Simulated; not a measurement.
Consider the ligand exchange at a B–C bond: `BC=NB` + `N=C(O)Cl` → `BOC(=N)Cl` + `BN=C`.

Program: an electronic-structure code. Geometries: PBE0-D4/def2-TZVP. ΔE: electronic, gas phase. CBS: MP2 limit from def2 TZ/QZ plus the TZ coupled-cluster correction, frozen cores. DFT in def2-TZVPP. B3LYP here is the variant with VWN-RPA as its local correlation; programs differ in this. One conformer a species, not always the lowest.

`BC=NB`:

```xyz
9

B     0.577   -1.286    1.090
C     0.582   -0.576   -0.300
N    -0.132    0.437   -0.523
B    -0.905    1.514   -0.729
H     1.253   -2.254    1.272
H    -0.113   -0.842    1.955
H     1.207   -0.941   -1.125
H    -2.019    1.350   -1.138
H    -0.450    2.598   -0.502
```

`N=C(O)Cl`:

Cartesian coordinates in Å:
```
N -0.740 0.520 -0.600
C 0.082 -0.178 0.030
O 0.876 0.298 0.985
Cl 0.374 -1.877 -0.182
H -1.263 -0.004 -1.291
H 0.671 1.241 1.058
```

`BOC(=N)Cl`:

Z-matrix (Å, degrees):
```
B
O 1 1.360
H 1 1.190 2 115.9
H 1 1.196 2 119.8 3 179.8
C 2 1.360 1 123.0 3 177.1
Cl 5 1.719 2 110.0 1 138.4
N 5 1.245 2 128.9 1 -43.6
H 7 1.018 5 111.8 2 1.6
```

`BN=C`:

```xyz
7

B    -0.317    1.022    0.743
N     0.012   -0.038   -0.027
C     0.314   -1.011   -0.735
H    -0.958    1.908    0.257
H     0.044    1.035    1.884
H    -0.335   -1.889   -0.805
H     1.240   -1.028   -1.317
```

Task: Is it downhill or uphill in electronic energy at CCSD(T)/CBS, and by how much? (Estimate.)

Result: the program gave: Downhill: ΔE = -1.00 eV.

Task: What do these levels give: B3LYP-D4, B3LYP, HF/def2-SVP, SCS-MP2/def2-TZVPP, MP2/def2-QZVPP, MP2/CBS(def2)? (An estimate is asked.)

Result: the program gave: B3LYP-D4 -0.98, B3LYP -0.97, HF/def2-SVP -1.07, SCS-MP2/def2-TZVPP -1.03, MP2/def2-QZVPP -1.01, MP2/CBS(def2) -0.99 eV.

Largest T1 diagnostic among the species: 0.017.

From PBE to PBE0 (25 % exact exchange), in def2-TZVPP and without D4, ΔE moves by −0.04 eV. At CCSD(T), def2-SVP lies −0.12 eV from the extrapolated value and def2-TZVPP −0.03 eV.

Wall-clock times of runs on species here (6 to 9 atoms): CCSD(T)/def2-SVP single point (4 runs), 0.8 to 7.5 s each; PBE0-D4/def2-TZVPP single point (4 runs), 1.2 to 6 s each; B3LYP-D4/def2-TZVPP single point (4 runs), 1.7 to 9 s each; PBE0-D4/def2-TZVP relaxation (4 runs), 8 to 73 s each; CCSD(T)/def2-TZVPP single point (4 runs), 12 s to 3.1 min each; PBE0-D4/def2-TZVP vibrational analysis (4 runs), 40 s to 3.9 min each. They ran on 2 threads of Arm Neoverse N1 or Arm Neoverse V1. The hosts were shared with other jobs. The program was a development build.
